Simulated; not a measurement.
Task: All-electron atom: Rf1.8+ in [Ar] 3d10 4s1.2 4p6 4d10 4f14 5s2 5p6 5d10 5f14 6s2 6p6 6d1 7s2 (fractional occupations, a model configuration). Method: Dirac Kohn-Sham, PBE, spin-unpolarised, spherical densities, finite nucleus; open shells fill j = l - 1/2 first; Fermi nuclear charge, rms radius 5.95 fm (estimated from 0.836 A^(1/3) + 0.57 fm); computed with a radial shooting solver on a logarithmic mesh with Libxc functionals. Some entries of the table are withheld. Estimate them.

orbital  occ.  eigenvalue (hartree)  <1/r> (bohr^-1)  <r> (bohr)
1s1/2       2             -5776.625            155.8     0.01125
2s1/2       2             -1134.976            40.69     0.04625
2p1/2       2             -1101.616            40.88     0.03661
2p3/2       4             -837.2488            26.31     0.04863
3s1/2       2                   (1)            14.53      0.1214
3p1/2       2             -282.8099            14.49      0.1130
3p3/2       4             -219.9562            10.61      0.1344
3d3/2       4                   (2)              (3)      0.1150
3d5/2       6                   (4)              (5)      0.1211
4s1/2     1.2             -82.45900              (6)      0.2607
4p1/2       2             -74.94199            6.142      0.2569
4p3/2       4             -57.48544            4.820      0.2968
4d3/2       4             -45.68849            4.651      0.2892
4d5/2       6             -42.65694            4.416      0.3003
4f5/2       6             -27.14080            4.190      0.2808
4f7/2       8             -26.27537            4.102      0.2860
5s1/2       2             -20.17984            2.866      0.5230
5p1/2       2             -16.96627            2.759      0.5355
5p3/2       4             -12.23490            2.242      0.6177
5d3/2       4              -7.52837              (7)      0.6659
5d5/2       6              -6.83138              (8)      0.6929
6s1/2       2              -3.56426            1.209       1.129
6p1/2       2              -2.54574            1.090         (9)
6p3/2       4              -1.74979           0.8691        (10)
5f5/2       6              -1.51490            1.477      0.8920
5f7/2       8              -1.39621            1.435      0.9175
7s1/2       2              -0.70880           0.4506       2.810
6d3/2       1              -0.67550           0.6029       2.112
6d5/2       0              -0.62238           0.5655       2.239

Result: 
(1) 3s1/2 eigenvalue (hartree): -298.6473
(2) 3d3/2 eigenvalue (hartree): -195.1084
(3) 3d3/2 <1/r> (bohr^-1): 10.52
(4) 3d5/2 eigenvalue (hartree): -183.4271
(5) 3d5/2 <1/r> (bohr^-1): 9.852
(6) 4s1/2 <1/r> (bohr^-1): 6.238
(7) 5d3/2 <1/r> (bohr^-1): 2.029
(8) 5d5/2 <1/r> (bohr^-1): 1.932
(9) 6p1/2 <r> (bohr): 1.236
(10) 6p3/2 <r> (bohr): 1.490

The run behind this took 0.21 s of wall time on one thread of Intel Xeon Platinum 8375C. The host was shared, so the time is rough.
